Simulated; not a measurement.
Reactions of `F[C](=[Se])[InH2]`.

Isolated molecules relaxed with PBE0-D4/def2-TZVP; ΔE leaves out vibrations. CCSD(T)/CBS adds triple-zeta CCSD(T) − MP2 to the extrapolated MP2 energy (def2 sets, frozen cores). This one scheme is used for every species, atoms too. No spin–orbit coupling; open shells (•) take unrestricted orbitals. Spin–orbit coupling would lower the free atoms: a little for C, F; clearly for Se; strongly for In. Elements past krypton have def2 core potentials. For In, Se outer-core shells are correlated without core-valence functions, so the limit isn't a true one: a few kJ/mol of doubt a bond, and 10 to 20 or more in all where bonds break to atoms. Scalar relativity is left out up to krypton. Each species was taken in one conformer, which may not be the lowest. Close contacts that the SMILES don't draw, and that count in the energies: In···N 2.39 Å in `N[SiH2][NH][InH2]`; O···B 1.68 Å in `BCO`.

| reaction | HF/CBS(def2) (kJ/mol) |
| --- | --- |
| `F[C](=[Se])[InH2]` + `CC(C)(C)N` → `CC(C)(C)[NH][InH2]` + `FC=[Se]` | -7 |
| `F[C](=[Se])[InH2]` + H₂O → `[OH][InH2]` + `FC=[Se]` | -45 |
| `F[C](=[Se])[InH2]` + HCl → `FC(Cl)=[Se]` + `[InH3]` | 64 |
| `F[C](=[Se])[InH2]` + `CC(=O)Cl` → `C[C](=O)[InH2]` + `FC(Cl)=[Se]` | 85 |
| `F[C](=[Se])[InH2]` + CH₃OH → `C[O][InH2]` + `FC=[Se]` | -36 |
| `F[C](=[Se])[InH2]` + `N[SiH2]N` → `N[SiH2][NH][InH2]` + `FC=[Se]` | -40 |
| `F[C](=[Se])[InH2]` + `CO[SiH3]` → `[SiH3][O][InH2]` + `CC(F)=[Se]` | -149 |
| `F[C](=[Se])[InH2]` + `BCO` → `BCOC(F)=[Se]` + `[InH3]` | -66 |
| `F[C](=[Se])[InH2]` → C• + F• + 2 H• + In• + Se• | 974 |
| `F[C](=[Se])[InH2]` + HCl → `[Cl][InH2]` + `FC=[Se]` | -155 |

(1) Give the CCSD(T)/CBS values in the same order. (Estimate.)

Largest T1 diagnostic: 0.018, for `F[C](=[Se])[InH2]`.

Answers

(1) Computed: -16, -28, 77, 84, -27, -51, -141, 1, 1619, -119 kJ/mol.

Wall times of runs on species here (2 to 18 atoms): PBE0-D4/def2-TZVP relaxation (21 runs), 0.65 s to 4.1 min each on 2 to 4 threads, plus one NVIDIA H100 GPU for one of the runs; PBE0-D4/def2-TZVP vibrational analysis (19 runs), 0.8 s to 5.1 min each on 2 to 4 threads. They ran on various AMD EPYC, Arm Neoverse and Intel Xeon processors (where recorded). Some hosts and some GPUs were shared with other jobs. The program was a development build.
